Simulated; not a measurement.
Sg15+, 91 electrons, occupied as [Rn] 5f5. All-electron calculation, Dirac Kohn-Sham, exchange-only PBE, spin-unpolarised, spherical densities, finite nucleus; open shells fill j = l - 1/2 first; Fermi nuclear charge, rms radius 5.97 fm (estimated from 0.836 A^(1/3) + 0.57 fm). Program: a radial shooting solver on a logarithmic mesh with Libxc functionals. Some entries of the table are withheld. Estimate them.

| orbital | occ. | eigenvalue (Ry) | r(max) (bohr) | <1/r> (bohr^-1) |
|---|---|---|---|---|
| 1s1/2 | 2 | -12159.57 | 0.006081 | 162.6 |
| 2s1/2 | 2 | -2425.363 | 0.03845 | 42.71 |
| 2p1/2 | 2 | -2356.869 | 0.02596 | 42.98 |
| 2p3/2 | 4 | -1771.138 | 0.03693 | 26.91 |
| 3s1/2 | 2 | -657.0496 | 0.1098 | 15.19 |
| 3p1/2 | 2 | -624.3009 | 0.1004 | 15.16 |
| 3p3/2 | 4 | -484.4630 | 0.1218 | 10.88 |
| 3d3/2 | 4 | -433.1511 | (1) | 10.78 |
| 3d5/2 | 6 | -407.6655 | (2) | 10.07 |
| 4s1/2 | 2 | -198.4544 | 0.2430 | (3) |
| 4p1/2 | 2 | -182.8008 | 0.2376 | 6.412 |
| 4p3/2 | 4 | -143.7499 | 0.2772 | 4.951 |
| 4d3/2 | 4 | -119.2485 | 0.2633 | 4.783 |
| 4d5/2 | 6 | -112.5826 | 0.2738 | 4.531 |
| 4f5/2 | 6 | -80.39429 | 0.2256 | 4.311 |
| 4f7/2 | 8 | -78.47394 | 0.2301 | 4.216 |
| 5s1/2 | 2 | -65.51003 | 0.4869 | 3.013 |
| 5p1/2 | 2 | -58.70563 | 0.4932 | 2.912 |
| 5p3/2 | 4 | -47.67133 | 0.5671 | 2.362 |
| 5d3/2 | 4 | -37.57487 | 0.5888 | 2.177 |
| 5d5/2 | 6 | -35.87934 | 0.6097 | 2.080 |
| 6s1/2 | 2 | -26.40048 | 0.9380 | 1.465 |
| 5f5/2 | 5 | -23.87816 | 0.6567 | 1.775 |
| 6p1/2 | 2 | -23.73577 | 0.9774 | 1.387 |
| 5f7/2 | 0 | -23.49996 | 0.6672 | 1.742 |
| 6p3/2 | 4 | -20.62575 | 1.113 | 1.175 |

Answer. 
(1) 3d3/2 r(max) (bohr): 0.09256
(2) 3d5/2 r(max) (bohr): 0.09794
(3) 4s1/2 <1/r> (bohr^-1): 6.504

Run time: the run behind this needed 0.18 s on one thread (processor not recorded).
